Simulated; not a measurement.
Values are calculated unless marked as measured or tabulated.
Question: Level of theory: scalar-relativistic Kohn-Sham, LB94 model potential, spin-polarised, spherical densities, finite nucleus; open shells are filled with parallel spins first (spin-orbit coupling, left out, can overturn this in heavy ions); Fermi nuclear charge, rms radius of each element as measured or else 0.836 A^(1/3) + 0.57 fm (a radial shooting solver on a logarithmic mesh with Libxc functionals). Response by self-consistent Sternheimer equations with the Hartree and adiabatic LDA kernel, the relativistic mass of each level held fixed and spin-orbit coupling left out. For heavy and open-shell atoms this level of theory can miss by tens of per cent. Rank Sr+, Tb, Cd2+, Cr3+, Pr2+, Rn, Np+ (NIST ground configurations) by static dipole polarisability, largest first.

Answer: Tb 119.4, Sr+ 67.65, Np+ 54.45, Rn 32.80, Pr2+ 11.52, Cd2+ 5.358, Cr3+ 2.115 bohr^3.

Run times: 7 timed runs behind this took 0.71 to 2.6 s of wall time each (median 1.6 s), on one thread (processor not recorded).
